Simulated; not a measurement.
Species: O III. Configuration: [He] 2s1 2p2 3d1 (not the ground configuration).

All-electron calculation, scalar-relativistic Kohn-Sham, exchange-only r2SCAN, spin-polarised, spherical densities, finite nucleus; open shells are filled with parallel spins first; meta-GGA in the generalised Kohn-Sham scheme; Fermi nuclear charge, rms radius 2.6991 fm. Program: a radial shooting solver on a logarithmic mesh with Libxc functionals.

Energy parts (Ry):
| part | energy |
|---|---|
| total | -142.76537 |
| kinetic | 142.97219 |
| electron-nucleus | -319.56910 |
| Hartree | 47.87577 |
| exchange | -14.04422 |

Orbitals (lengths in bohr, moments of r in powers of bohr):
| orbital | occ. | eigenvalue (Ry) | <r^2> |
|---|---|---|---|
| 1s up | 1 | -42.72455 | 0.05361 |
| 1s down | 1 | -42.43607 | 0.05280 |
| 2s up | 1 | -5.44339 | 1.114 |
| 2p up | 2 | -4.25867 | 1.050 |
| 3s up | 0 | -1.32827 | 9.633 |
| 3p up | 0 | -1.07894 | 11.30 |
| 3d up | 1 | -0.80077 | 12.02 |

The highest occupied level is 3d up at -10.895 eV. The configuration is held as typed, so some empty levels lie below it. The spin density at the nucleus is 10.82 e/bohr^3 (1s -0.70, 2s 11.52). The density falls to 0.001 e/bohr^3 at r = 4.03 bohr. Summed over all electrons, <r^2> = 15.34 bohr^2, which gives a Langevin (diamagnetic) susceptibility term of -12.2 x 10^-6 cm^3/mol.

Cost: the run behind this took 0.06 s (wall time) on one thread (processor not recorded).
